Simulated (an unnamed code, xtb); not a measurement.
**Two structures of ClGeHOSi**

We compare X, a singlet given by its coordinates, with Y, `Cl[Si@@H]1[O][Ge]1`, a singlet. Both are isolated molecules in the gas phase, relaxed with B3LYP-D3(BJ)/def2-SVP.

X (Å):

```xyz
5

Cl    0.9384   -3.9682   -2.9898
Ge    1.4809   -1.3157   -2.6971
O    -0.3180   -1.5427   -2.0717
Si   -0.9808   -3.0160   -2.1636
H     2.1201   -1.6570   -1.2609
```

Close contacts (Å): Cl1–Ge2 2.72, Cl1–Si4 2.30, Ge2–O3 1.92, O3–Si4 1.62, Ge2–H5 1.61.

Y (Å):

```xyz
5

Cl    1.6220   -1.3848   -3.9312
Ge    0.0620   -1.4748   -0.3666
O    -0.6691   -2.1587   -1.9220
Si    0.9702   -2.4941   -2.2914
H     1.1540   -3.9277   -2.6374
```

Energies in hartree; the thermal terms are from B3LYP-D3(BJ)/def2-SVP harmonic frequencies (ideal gas, rigid rotor, one conformer each, 298.15 K, 1 atm) and include the zero-point energy:

```
                                X            Y
E, CCSD(T)/def2-TZVP  −2900.174833  −2900.176617
   zero-point energy      0.012320      0.014245
        H(298 K) − E      0.018898      0.020331
        G(298 K) − E     −0.018703     −0.016225
```

**Question.** Work out ΔE, ΔE₀, ΔH and ΔG for X → Y in kJ/mol (1 Eh = 2625.50 kJ/mol) and the equilibrium ratio [Y]/[X].

**Answer.** 1. ΔE = −2900.176617 − (−2900.174833) = −0.001784 Eh = −4.68 kJ/mol.
2. ΔE₀ = ΔE + ΔZPE = −0.001784 + (+0.001925) Eh = +0.37 kJ/mol.
3. ΔH = ΔE + (+0.001433) Eh = −0.92 kJ/mol.
4. ΔG = ΔE + (+0.002478) Eh = +1.82 kJ/mol, so ΔS = (ΔH − ΔG)/T = −9.2 J/(mol K).
5. kT = 0.9442 mEh, so K = [Y]/[X] = exp(−ΔG/kT) = exp(−0.74) ≈ 0.48.

The two are too close for this level to say which is favoured. An error of 4 kJ/mol in ΔG would change K by a factor of 5. B3LYP-D3(BJ)/def2-SVP, HF/def2-TZVP gave ΔE the other sign. Mirror images and further conformers aren't counted.

Other levels gave ΔE = +17.9 (B3LYP-D3(BJ)/def2-SVP); +15.5 (HF/def2-TZVP); −13.1 (MP2/def2-TZVP) kJ/mol. The correlated steps freeze 20 core orbitals; the filled d shell of Ge is correlated, in a basis made for valence electrons. Programs: unnamed code.

The unnamed code was a development build.
